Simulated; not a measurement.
Ideal-gas functions of `COBO` at 500 K and 1 bar, from a frequency run at PBE0-D4/def2-TZVP.

Molar mass 59.86 g/mol, point group Cs (symmetry number 1), electronic degeneracy 1, moments of inertia 11.712, 120.106, 128.643 u Å². Harmonic wavenumbers (cm⁻¹, unscaled): 111, 177, 287, 497, 618, 919, 936, 1058, 1153, 1180, 1190, 1288, 1427, 1491, 1498, 1513, 2615, 3039, 3117, 3120, 3857.

Use S(trans) = R[1.5 ln M + 2.5 ln T − 1.1517]; rotational temperatures θ = 24.2544 K / I; S(rot) = R[ln(√π/σ · √(T³/θAθBθC)) + 1.5]; for each mode x = 1.438777 ν̃/T, S = R[x/(eˣ − 1) − ln(1 − e⁻ˣ)] and H = RT x/(eˣ − 1); 1 cm⁻¹ = 0.0119627 kJ/mol; R = 8.31446 J/(mol·K).

Question: By hand: the entropy, in J/(mol·K).

Answer: Translation 170.6. Rotation: θ = 2.0709, 0.2019, 0.1885 K, giving 105.3. Vibration, mode by mode: 17.84, 14.01, 10.14, 6.01, 4.54, 2.29, 2.21, 1.67, 1.34, 1.26, 1.23, 0.98, 0.71, 0.61, 0.60, 0.58, 0.04, 0.01, 0.01, 0.01, 0.00, in all 66.1. Electronic 0.0. Sum 342.0 J/(mol·K).

Question: By hand: H − E and G − E in kJ/mol, counted from the electronic energy.

Answer: Zero-point energy ½ × 31091 × 0.0119627 = 186.0; thermal vibration 18.0; translation, rotation and pV give 4 RT = 16.6. H − E = 220.6 kJ/mol, and G − E = 220.6 − 500 × 342.0/1000 = 49.6 kJ/mol.

Vibration gives 19 % of the entropy, 17.8 J/(mol·K) of it from the mode under 150 cm⁻¹: soft modes count most, and the harmonic formula is weakest for them. The sum counts one conformer and one mirror image; others add a mixing term.

Wall times of runs on this molecule (9 atoms): PBE0-D4/def2-TZVP relaxation, 14 s; PBE0-D4/def2-TZVP vibrational analysis, 74 s. They ran on 2 threads (processor not recorded). The program was a development build.
